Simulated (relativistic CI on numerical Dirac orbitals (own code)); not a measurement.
**Ts⁹¹⁺: q coefficients and field-shift factors**

Calculated at this level of theory: Dirac-Coulomb-Breit CI, orbitals from a KLI potential per configuration, derivatives by finite differences, unscaled Slater integrals, QED left out (own radial code, finite nucleus).

Configuration list (outside the closed core [Ne]): 3s²3p⁶3d⁸, 3s²3p⁵3d⁹, 3s²3p⁴3d¹⁰, 3s3p⁶3d⁹, 3s²3p⁶3d⁷4s, 3p⁶3d¹⁰, 3s3p⁵3d¹⁰, 3s²3p⁶3d⁷4p. Levels of other configurations are missing.

With x = (α/α₀)² − 1 an excitation energy changes as ω = ω₀ + qx; K = 2q/ω₀ is the relative enhancement. Terms are leading LS components, so labels can repeat. The field-shift factor is F = δν/δ⟨r²⟩ for the transition from the lowest level.

Lowest level 3s²3p⁶3d⁸ ³F4.

| Level | ω₀ (cm⁻¹) | q (cm⁻¹) | K | F (GHz/fm²) |
| --- | --- | --- | --- | --- |
| 3s²3p⁶3d⁸ ¹D2 | 144363 | 28490 | 0.395 | 9.21 |
| 3s²3p⁶3d⁸ ¹S0 | 470538 | 73650 | 0.313 | 49.3 |
| 3s²3p⁶3d⁸ ³F3 | 4709880 | 4.993e+06 | 2.12 | 1980 |
| 3s²3p⁶3d⁸ ³P2 | 4855392 | 5.004e+06 | 2.06 | 1990 |
| 3s²3p⁶3d⁸ ¹G4 | 4898283 | 4.964e+06 | 2.03 | 1990 |
| 3s²3p⁶3d⁸ ³P1 | 4953065 | 5.041e+06 | 2.04 | 2000 |
| 3s²3p⁶3d⁸ ³F2 | 9525398 | 9.996e+06 | 2.1 | 3960 |
| 3s²3p⁶3d⁸ ³P0 | 9900692 | 1.005e+07 | 2.03 | 4000 |
| 3s²3p⁵3d⁹ ³F°4 | 10259332 | 5.641e+06 | 1.1 | 3740 |
| 3s²3p⁵3d⁹ ¹D°2 | 10417059 | 5.673e+06 | 1.09 | 3750 |
| 3s²3p⁵3d⁹ ³D°3 | 10650824 | 5.689e+06 | 1.07 | 3780 |
| 3s²3p⁵3d⁹ ¹P°1 | 10822086 | 5.724e+06 | 1.06 | 3700 |
| 3s²3p⁵3d⁹ ³D°2 | 15188447 | 1.065e+07 | 1.4 | 5750 |

At this charge energies of transitions that change n are usually good to better than 1 %, and those within a shell (Δn = 0) to a few per cent.
